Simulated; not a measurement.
Effect of the nuclear size on neutral darmstadtium, [Rn] 5f14 6d9 7s1. Calculated with a radial shooting solver on a logarithmic mesh with Libxc functionals: Dirac Kohn-Sham, PBE, spin-unpolarised, spherical densities, finite nucleus; open shells are shared between the two j in proportion to 2j + 1; Fermi nuclear charge, rms radius 6.05 fm. The rms radius is varied about that value; shifts are against it.

\begin{tabular}{lrrrrrrrrr}
rms radius (fm) & total energy shift (eV) & density at nucleus (e/bohr^3) & 1s1/2 shift (meV) & 2s1/2 shift (meV) & 6s1/2 shift (meV) & 6p1/2 shift (meV) & 7s1/2 shift (meV) & 6d5/2 shift (meV) & 7p1/2 (empty) shift (meV) \\ \hline
5.1988 & -585 & 3.337e+07 & -210000 & -43800 & -210 & -28.1 & -21.9 & 3.95 & -0.771 \\
5.8041 & -171 & 3.027e+07 & -61500 & -12800 & -61.5 & -8.24 & -6.40 & 1.16 & -0.227 \\
6.0522 & 0 & 2.917e+07 & 0.000 & 0.000 & 0.000 & 0.000 & 0.000 & 0.000 & 0.000 \\
6.2338 & 126 & 2.842e+07 & 45300 & 9400 & 45.2 & 6.07 & 4.70 & -0.849 & 0.167 \\
7.3413 & 902 & 2.458e+07 & 325000 & 67300 & 323 & 43.8 & 33.6 & -6.09 & 1.21 \\
\end{tabular}

Slopes of the eigenvalues against <r^2> in GHz/fm^2, as finite differences over the two radii next to the reference (eigenvalue slopes, not the field-shift constants of lines): 1s1/2 4990000, 2s1/2 1040000, 6s1/2 4990, 6p1/2 669, 7s1/2 519, 6d5/2 -93.7, 7p1/2 (empty) 18.4.

Run times: 5 timed runs behind this took 0.18 s of wall time each, on one thread (processor not recorded).
